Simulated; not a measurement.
All-electron atom: Th8+ in [Hg] 6p2 (the NIST ground configuration). All-electron calculation, Dirac Kohn-Sham, LB94 model potential, spin-unpolarised, spherical densities, finite nucleus; open shells fill j = l - 1/2 first; Fermi nuclear charge, rms radius 5.7848 fm. Program: a radial shooting solver on a logarithmic mesh with Libxc functionals.

Normalised radial functions P(r) = r R(r) (large component), r in bohr:

```
   r/bohr * 5p1/2, o 6s1/2, + 6p3/2 (the largest magnitude, 1.29, reaches the edge; | marks zero, & curves that meet)
 0.002753                             +*o
  0.00424                             + *o
 0.006584                             |+ &
  0.01014                             |+o  *
  0.01575                             o +    *
  0.02426                          o  |   +    *
  0.03766                         o   |   + *
  0.05801                           & |+
  0.09007                  *      +   |    o
   0.1387                       * +   |   o
   0.2154                       o     |   +        *
   0.3318                         o   |     +    *
   0.5111         *            +      |          o
   0.7936  *                   +      |o
    1.222         o          *        |             +
    1.898               o            *|                 +
    2.924                           o *    +
     4.54                             &
```

5p1/2: eigenvalue -328.11 eV, 3 radial nodes at r = 0.0543, 0.162, 0.389 bohr, <r> = 0.723 bohr, 90 % of the charge inside 1.03 bohr. 6s1/2: eigenvalue -141.24 eV, 5 radial nodes at r = 0.0160, 0.0655, 0.168, 0.372, 0.809 bohr, <r> = 1.44 bohr, 90 % of the charge inside 2.01 bohr. 6p3/2 (empty): eigenvalue -111.57 eV, 4 radial nodes at r = 0.0639, 0.180, 0.414, 0.938 bohr, <r> = 1.69 bohr, 90 % of the charge inside 2.37 bohr.

The run behind this took 0.18 s of wall time on one thread (processor not recorded).
